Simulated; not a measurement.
Reactions of C4H3F5, SMILES `FCC(F)=CC(F)(F)F`.

Calculated with an electronic-structure code (gas phase, PBE0-D4/def2-TZVP geometries, no zero-point term in ΔE). CCSD(T)/CBS is the MP2 limit (def2-TZVPP, def2-QZVPP) plus CCSD(T) − MP2 in def2-TZVPP, frozen cores. This one scheme is used for every species. Double bonds are as drawn, so ΔE can hold a change between cis and trans. DFT in def2-TZVPP. B3LYP here is the variant with VWN-RPA as its local correlation; programs differ in this. One conformer a species, not always the lowest.

```json
{"reaction": "`FC/C(F)=C\\C(F)(F)F` + H₂S → `FC(F)(F)S` + `C=C(F)CF`", "B2PLYP (kJ/mol)": "22", "B3LYP-D4 (kJ/mol)": "23", "MP2/CBS(def2) (kJ/mol)": "23", "CCSD(T)/CBS(def2) (kJ/mol)": "25"}
{"reaction": "`FC/C(F)=C\\C(F)(F)F` + ethane → `CCC(F)(F)F` + `C=C(F)CF`", "B2PLYP (kJ/mol)": "-30", "B3LYP-D4 (kJ/mol)": "-27", "MP2/CBS(def2) (kJ/mol)": "-33", "CCSD(T)/CBS(def2) (kJ/mol)": "-33"}
{"reaction": "`FC/C(F)=C\\C(F)(F)F` + `BNC` → `BN(C)CF` + `F/C=C/C(F)(F)F`", "B2PLYP (kJ/mol)": "-3", "B3LYP-D4 (kJ/mol)": "-1", "MP2/CBS(def2) (kJ/mol)": "-4", "CCSD(T)/CBS(def2) (kJ/mol)": "-3"}
{"reaction": "`FC/C(F)=C\\C(F)(F)F` + `N=CF` → `F/C=N\\CF` + `F/C=C/C(F)(F)F`", "B2PLYP (kJ/mol)": "7", "B3LYP-D4 (kJ/mol)": "7", "MP2/CBS(def2) (kJ/mol)": "13", "CCSD(T)/CBS(def2) (kJ/mol)": "13"}
```

Largest T1 diagnostic: 0.013, for `N=CF`.

Wall-clock times of runs on species here (3 to 12 atoms): PBE0-D4/def2-TZVPP single point (11 runs), 0.25 to 9.5 s each on 2 to 4 threads, plus one NVIDIA H100 GPU for one of the runs; CCSD(T)/def2-QZVPP single point (3 runs), 8 s to 5.7 min each on 2 threads. They ran on various AMD EPYC and Arm Neoverse processors (where recorded). Some hosts and some GPUs were shared, so the times are rough. The program was a development build.
